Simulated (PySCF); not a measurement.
**Finite-field polarisability of Sn²⁺ (tin, charge +2)**

[Kr] 4d10 5s2, closed-shell 1S. Computed with PySCF 2.14 in ANO-RCC-VTZP (7s6p4d2f1g, 68 functions), with scalar relativity by spin-free X2C-1e. Frozen: [Kr] 4d10. Energy changes in a uniform field (μhartree):

```
axis  F (au)        HF       MP2      CCSD   CCSD(T)
   x  0.0033   -97.463   -94.844   -93.213   -93.213
   x  0.0066  -389.858  -379.386  -372.867  -372.867
```

Derive α along x at CCSD(T) from the two fields.

With ΔE = −αF²/2 − γF⁴/24, α = −(16 ΔE(F) − ΔE(2F))/(6F²) = 17.12 bohr³.

And the mean polarisability at each level?

HF 17.90, MP2 17.42, CCSD 17.12, CCSD(T) 17.12 bohr³.

The basis has no added diffuse functions, which lowers α.
